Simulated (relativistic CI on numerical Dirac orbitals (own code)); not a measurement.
# Magnetism of Cf2+, 5f10, in a crystal field

Calculated by Dirac-Coulomb-Breit CI, separate exchange-only KLI orbitals for each configuration, a model potential for QED, valence Slater integrals scaled by 0.8, one configuration in a parametric crystal field (own radial code).

Field parameters in Wybourne normalisation; cubic f-shell fields have B⁴₄ = √(5/14) B⁴₀ and B⁶₄ = −√(7/2) B⁶₀. The field is a parameter set, without covalency.

S is read from ⟨S²⟩ = S(S + 1).

Powder χT (cm³ K mol⁻¹) by Van Vleck's formula, with temperature-independent terms:

```tsv
Field	2 K	5 K	10 K	20 K	50 K	100 K	200 K	300 K
C2v, B20 = -590, B22 = 90, B40 = -480, B42 = 190, B44 = 30, B60 = 1190, B62 = 60, B64 = -10, B66 = 250 cm⁻¹	3.99	5.87	7.52	9.15	11.3	12.5	13.1	13.2
C2v, B20 = 50, B22 = 50, B40 = -950, B42 = -260, B44 = -370, B60 = 680, B62 = 480, B64 = -240, B66 = 1020 cm⁻¹	5.73	7.87	8.8	9.75	11	12	12.8	13.1
Oh, B40 = 3300, B60 = 210 cm⁻¹	5.72	9.66	11.1	11.8	12.2	12.5	13	13.1
Oh, B40 = 3740, B60 = 1350 cm⁻¹	0.644	1.61	3.22	6.1	9.74	10.9	11.8	12.3
Oh, B40 = 2130, B60 = 1140 cm⁻¹	0.931	2.33	4.59	7.78	10.3	11.2	12.1	12.6
Oh, B40 = -1330, B60 = 440 cm⁻¹	7.39	9.09	10.2	11.2	12	12.6	13.1	13.2
```

Problem. For Oh, B40 = 3740, B60 = 1350 cm⁻¹: what effective moment follows at 300 K?

Solution. μ_eff = √(8χT) = 9.92 μB. The LS value g√(J(J + 1)) of the free ion's 5I_8 level is 10.61 μB. The level holds only 76 % of that term, so intermediate coupling accounts for much of any difference.
